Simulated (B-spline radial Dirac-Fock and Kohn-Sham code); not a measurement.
Core and valence levels of Ac⁷⁶⁺

System: Ac⁷⁶⁺ in the configuration [Ne] 3s2 3p1; nuclear rms radius 5.6697 fm (A = 227).

Model: Dirac-Fock energy differences between relaxed states, corrected for Breit and QED terms. Program: a B-spline atomic structure program. Electron correlation is not included. Energies are counted from the vacuum level.

All terms are in eV, carry their sign (relaxation lowers the binding energy) and add up to the binding energy; ⟨r⟩ is the mean radius of the orbital in the initial state.

```
subshell  −ε (Koopmans)  relaxation    Breit  self-energy  vacuum polarisation  binding energy  ⟨r⟩ (bohr)
       K       114802.6      -31.60  -416.08      -299.76                71.33        114126.4       0.014
      L1        26904.4       -5.02   -49.66       -49.42                11.22         26811.5       0.059
      L2        26221.3       -7.79   -82.72        -4.07                 1.20         26127.9       0.048
      L3        22878.5       -5.27   -43.10        -4.97                -0.29         22824.9       0.057
      M1        10898.2       -0.42   -12.64       -13.58                 3.03               ?       0.144
    M2,3        10083.9       -0.42   -13.67        -1.74                 0.08         10068.1       0.148
```

**Question.** Which binding energy belongs in the row of M1?

**Answer.** 10874.6 eV, the sum of the terms in that row (to rounding).

For the deepest level, K (1s), the Breit terms make up -0.365 % of the binding energy, QED -0.200 % and orbital relaxation -0.028 %.

Going to the tabulated ground configuration of the next ion removes an electron from M2,3 (3p), computed at 10068.1 eV. NIST lists 10660 ± 110 eV as the ionisation energy of this species (theoretical), +591.89 eV from the computed value. Where a p, d or f shell is open in either ion the computed value averages over both j values and all terms, while the table refers to the lowest levels; that difference holds spin-orbit splitting (largest in heavy or highly charged ions), term energies where several electrons share open shells, and correlation, and it can reach 10 % or more.
